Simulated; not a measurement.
A set of 12 reactions (ligand exchange), with CCSD(T)/CBS values in kJ/mol:

| reaction | ΔE |
| --- | --- |
| `CNB(F)[SiH3]` + NH₃ → `NB(F)[SiH3]` + CH₃NH₂ | 9.6 |
| `BO[Si](O)(O)O` + `[OH][GaH2]` → `O[Si](O)(O)[O][GaH2]` + `BO` | -40.7 |
| `C[Si](O)(Cl)C#N` + HBr → `C[Si](O)(Cl)Br` + `C#N` | -62.0 |
| `C[N](C)[In]([NH2])[OH]` + HCl → `C[N](C)[In]([OH])[Cl]` + NH₃ | -116.9 |
| `B[SiH](N)[SiH2]F` + `[AlH2][SH]` → `F[SiH2][S][AlH2]` + `B[SiH2]N` | -78.3 |
| `NCBF` + `OCS` → `FBOCS` + CH₃NH₂ | -149.8 |
| `C[Se][AlH][BH]S` + `N[SiH3]` → `[SiH3]NBS` + `C[Se][AlH2]` | -126.3 |
| `CB(C)S` + `O[SiH3]` → `CB(S)O[SiH3]` + CH₄ | -121.4 |
| `F[SiH](F)[S][GeH3]` + NH₃ → `N[SiH](F)F` + `[SH][GeH3]` | -2.3 |
| `[NH2][Mg][NH2]` + HBr → `[NH2][Mg][Br]` + NH₃ | -155.6 |
| `BC[SiH2]S[SiH3]` + `OB[SiH3]` → `BOB[SiH3]` + `C[SiH2]S[SiH3]` | -89.9 |
| `C[O][GaH][CH3]` + HCl → `[CH3][GaH][Cl]` + CH₃OH | -65.9 |

Gas-phase electronic energies from the program, PBE0-D4/def2-TZVP geometries. CBS: MP2 limit from def2 TZ/QZ plus the TZ coupled-cluster correction, frozen cores. This one scheme is used for every species. DFT in def2-TZVPP. def2 core potentials past Kr. For Br, Ga, Ge, In, Mg, Se outer-core shells are correlated without core-valence functions, which leaves a few kJ/mol of doubt a bond. Scalar relativity is left out up to krypton. One conformer a species, not always the lowest. Close contacts that the SMILES don't draw, and that count in the energies: Ga···O 2.20 Å in `O[Si](O)(O)[O][GaH2]`.

Problem. Give the mean, mean absolute and largest difference (level minus CCSD(T)/CBS, kJ/mol) for: PBE0-D4, ωB97X-V, ωB97M-V, PBE, r2SCAN, PBE0, HF/def2-TZVPP, SCS-MP2/def2-TZVPP, CCSD/def2-TZVPP, CCSD(T)/def2-TZVPP, HF/def2-QZVPP, MP2/def2-QZVPP, HF/CBS(def2), CCSD/CBS(def2). (Estimate.)

Solution. The program gave:
```
             level   mean  mean absolute  largest
           PBE0-D4    1.2            4.7     10.3
           ωB97X-V   -0.8            2.1     -4.6
           ωB97M-V   -1.4            2.3     -5.8
               PBE    4.5            5.8     17.0
            r2SCAN   -0.7            2.8     -7.5
              PBE0    0.2            4.7      9.9
     HF/def2-TZVPP  -13.5           16.3    -35.9
SCS-MP2/def2-TZVPP   -2.1            3.9     -8.6
   CCSD/def2-TZVPP   -1.2            2.9     -7.2
CCSD(T)/def2-TZVPP    0.3            2.7      7.3
     HF/def2-QZVPP  -13.4           16.7    -37.2
    MP2/def2-QZVPP   -1.5            2.2     -9.5
      HF/CBS(def2)  -13.4           16.8    -37.4
    CCSD/CBS(def2)   -1.5            2.0     -4.9
```

The largest T1 diagnostic in the set is 0.015, for `[OH][GaH2]` (customary mark 0.02).

CCSD(T)/CBS is a level of theory with its own doubt, and the functionals carry their triple-zeta basis error, so these figures describe this set and don't rank the functionals.

Wall-clock times of runs on species here (2 to 15 atoms): PBE0-D4/def2-TZVPP single point (42 runs), 0.2 to 14 s each on 2 to 4 threads, plus one NVIDIA H100 GPU for 3 of the runs; CCSD(T)/def2-QZVPP single point (12 runs), 0.95 to 87 s each on 2 to 4 threads, plus one NVIDIA H100 GPU for 3 of the runs; MP2/def2-QZVPP single point (30 runs), 4.3 to 49 s each on 2 to 4 threads, plus one NVIDIA H100 GPU for 3 of the runs; PBE0-D4/def2-TZVP vibrational analysis (35 runs), 1.5 s to 5.4 min each on 2 to 4 threads, plus one NVIDIA H100 GPU for 2 of the runs. They ran on various AMD EPYC, Arm Neoverse and Intel Xeon processors (where recorded). Some hosts and some GPUs were shared with other jobs. The program was a development build.
